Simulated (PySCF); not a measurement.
Start geometry of `CC(=O)C1(F)OCOCO1` from GFN2-xTB (Å):
```
atom  x, y, z in Å
C1     2.2282    0.4276   -0.8367
C2     1.6132    0.8966    0.4505
O3     2.1229    1.5818    1.2711
C4     0.2006    0.3714    0.6453
F5    -0.3241    0.8101    1.8577
O6     0.1919   -1.0036    0.6744
C7    -1.0979   -1.5627    0.6905
O8    -1.8538   -1.0766   -0.3812
C9    -1.9313    0.3163   -0.3073
O10   -0.6364    0.8779   -0.3391
H11    1.5661    0.8014   -1.6451
H12    3.2230    0.8401   -0.9407
H13    2.1800   -0.6249   -0.8760
H14   -1.6116   -1.3263    1.6604
H15   -0.9919   -2.6474    0.5617
H16   -2.4631    0.6610    0.5873
H17   -2.4323    0.6691   -1.2307
```

Q: What comes out of this run: PBE0-D3(BJ)/def2-SVP geometry optimisation, gas phase (PySCF)?

A: 
```
atom  x, y, z in Å
C1     2.158    0.494   -0.959
C2     1.651    0.795    0.416
O3     2.268    1.356    1.277
C4     0.209    0.318    0.699
F5    -0.155    0.676    1.959
O6     0.182   -1.057    0.597
C7    -1.127   -1.579    0.624
O8    -1.915   -0.983   -0.352
C9    -1.942    0.394   -0.164
O10   -0.639    0.927   -0.202
H11    1.489    0.948   -1.705
H12    3.180    0.876   -1.070
H13    2.131   -0.593   -1.126
H14   -1.562   -1.424    1.632
H15   -1.048   -2.649    0.399
H16   -2.415    0.650    0.805
H17   -2.497    0.846   -0.994
```

The energy falls by 13.6 kJ/mol over 10 energy and gradient evaluations, the largest force component goes from 0.0445 to 2.2e-04 Eh/bohr, and the atoms move by 0.036 Å rms after alignment. The bond that changes most is C1–H13 (methyl carbon next to a carbonyl to methyl hydrogen), which lengthens by 0.046 Å. Bonds longer at the end by more than 0.005 Å: 5 of 17; shorter: 8. Among the angles that change most is H12–C1–H13, from 114.8° to 110.6°. Rotational constants go from 2543, 1079, 1021 to 2532, 1078, 1016 MHz. The orientation of the end geometry is arbitrary; only internal coordinates are fixed.

The run used 175 basis functions and 72 SCF cycles in all. Time: 6.6 min wall, 5.9 min CPU; peak memory 0.69 GiB. Hardware: one thread of an AMD EPYC, shared host with 64 logical CPUs at a one-minute load of 61.

Whether it is a minimum is left open (no frequencies). One conformer, not necessarily the lowest.
